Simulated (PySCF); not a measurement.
The complex [Ti(NCH)6]2+ (charge +2) contains Ti(II), shell d2. The structure is a model geometry with rigid ligands and bond lengths from ionic radii, not a minimum; coordination octahedral, point group Oh, metal–donor distances 2.28 Å.

Method (PySCF 2.14, density fitting): CASSCF(2,5) with orbitals averaged over all microstates of the shell, strongly contracted NEVPT2 on the averaged canonical orbitals; basis x2c-TZVPall on the metal, x2c-SVPall elsewhere; spin-free X2C; gas phase; spin-orbit coupling by state interaction with the mean-field operator over all roots.

CASSCF energies above the lowest CASSCF root:

| state | CASSCF / cm⁻¹ |
| --- | --- |
| 3T1g | 0 |
| 1T2g | 10712 |
| 1Eg | 10994 |
| 3T2g | 11223 |
| 3T1g | 22147 |
| 1A1g | 22297 |
| 1T2g | 24383 |
| 3A2g | 24508 |
| 1T1g | 27082 |
| 1Eg | 38670 |
| 1A1g | 56563 |

Problem. How does dynamic correlation (SC-NEVPT2) move these states?

Solution. 
```json
{"state": "3T1g", "NEVPT2 / cm⁻¹": "0", "shift / cm⁻¹": "0"}
{"state": "1T2g", "NEVPT2 / cm⁻¹": "8930", "shift / cm⁻¹": "-1782"}
{"state": "1Eg", "NEVPT2 / cm⁻¹": "9132", "shift / cm⁻¹": "-1861"}
{"state": "3T2g", "NEVPT2 / cm⁻¹": "13791", "shift / cm⁻¹": "+2569"}
{"state": "3T1g", "NEVPT2 / cm⁻¹": "22070", "shift / cm⁻¹": "-78"}
{"state": "1A1g", "NEVPT2 / cm⁻¹": "19505", "shift / cm⁻¹": "-2792"}
{"state": "1T2g", "NEVPT2 / cm⁻¹": "24682", "shift / cm⁻¹": "+299"}
{"state": "3A2g", "NEVPT2 / cm⁻¹": "28937", "shift / cm⁻¹": "+4429"}
{"state": "1T1g", "NEVPT2 / cm⁻¹": "27334", "shift / cm⁻¹": "+252"}
{"state": "1Eg", "NEVPT2 / cm⁻¹": "40748", "shift / cm⁻¹": "+2078"}
{"state": "1A1g", "NEVPT2 / cm⁻¹": "53162", "shift / cm⁻¹": "-3401"}
```

The geometry is a model, and the complex may not exist in this form. The ground state is orbitally degenerate in this regular structure, which would distort (Jahn–Teller). NEVPT2 lifts 3T2g from 11223 to 13791 cm⁻¹; on the d shell alone it tends to overshoot states that fill the eg-type orbitals.

Timing: the PySCF run behind this (19 atoms in its input) took 23 s (wall time) on one thread of Intel Xeon 6975P-C, with a peak memory of 0.71 GiB. The host was shared, so the time is rough.
